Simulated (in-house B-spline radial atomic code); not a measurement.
Whole-atom quantities along the 22-electron series, configuration [Ar] 3d4. Breit and QED terms are first order and not part of the total energy; the density at the nucleus is averaged over the nuclear charge. Computed with an all-electron radial atomic-structure program (B-spline basis): Dirac-Hartree-Fock, average of the configuration, finite nuclei.

For ions that NIST doesn't list, the configuration is carried over from the isoelectronic series.

```tsv
ion	Z	E/Z² (Eh)	Σ<r²> (bohr²)	n(0)/Z³ (bohr⁻³)	Lamb diamagnetic shielding (ppm)	repulsion over attraction	Breit energy (eV)	vacuum polarisation (eV)	Dirac less non-relativistic energy (Eh)
Hs86+	108	-2.8748	0.19092	16.173	14022.3	0.034623	1554.13	-598.81	-5023.94
Mt87+	109	?	?	?	?	?	?	?	?
Ds88+	110	-2.9042	0.18149	18.026	14606.2	0.033598	1667.39	-682.13	-5520.45
Rg89+	111	?	?	?	?	?	?	?	?
Cn90+	112	?	?	?	?	?	?	?	?
Fl92+	114	-2.9679	0.16422	22.954	15904.9	0.031571	1919.34	-891.34	-6660.28
Mc93+	115	-2.9849	0.1602	24.476	16261	0.031068	1988.26	-954.34	-6979.48
Lv94+	116	-3.0024	0.1563	26.037	16629.5	0.03057	2059.67	-1021.69	-7312.82
Ts95+	117	-3.0204	0.1525	27.775	17013.8	0.030071	2133.9	-1094.75	-7662.42
Og96+	118	-3.0389	0.1488	29.651	17413.8	0.029574	2211.04	-1173.62	-8028.62
```

**Question.** Fill in the row of Mt87+.

**Answer.** E/Z² (Eh): -2.8893; Σ<r²> (bohr²): 0.18613; n(0)/Z³ (bohr⁻³): 17.045; Lamb diamagnetic shielding (ppm): 14309.2; repulsion over attraction: 0.03411; Breit energy (eV): 1609.77; vacuum polarisation (eV): -638.88; Dirac less non-relativistic energy (Eh): -5266.49.

**Question.** Fill in the row of Rg89+.

**Answer.** E/Z² (Eh): -2.9196; Σ<r²> (bohr²): 0.17698; n(0)/Z³ (bohr⁻³): 19.166; Lamb diamagnetic shielding (ppm): 14914.7; repulsion over attraction: 0.033086; Breit energy (eV): 1727.13; vacuum polarisation (eV): -729.11; Dirac less non-relativistic energy (Eh): -5786.84.

**Question.** Fill in the row of Cn90+.

**Answer.** E/Z² (Eh): -2.9352; Σ<r²> (bohr²): 0.1726; n(0)/Z³ (bohr⁻³): 20.333; Lamb diamagnetic shielding (ppm): 15233; repulsion over attraction: 0.032579; Breit energy (eV): 1788.93; vacuum polarisation (eV): -779.25; Dirac less non-relativistic energy (Eh): -6064.91.

**Question.** With what power of Z does the column «vacuum polarisation (eV)» change over this range?

**Answer.** A fit of the logarithm of its size against log Z from Z = 108 to 118 has slope 7.60.

Time and hardware: 20 timed runs behind this took 0.03 to 0.82 s of wall time each (median 0.17 s), on one thread (processor not recorded).
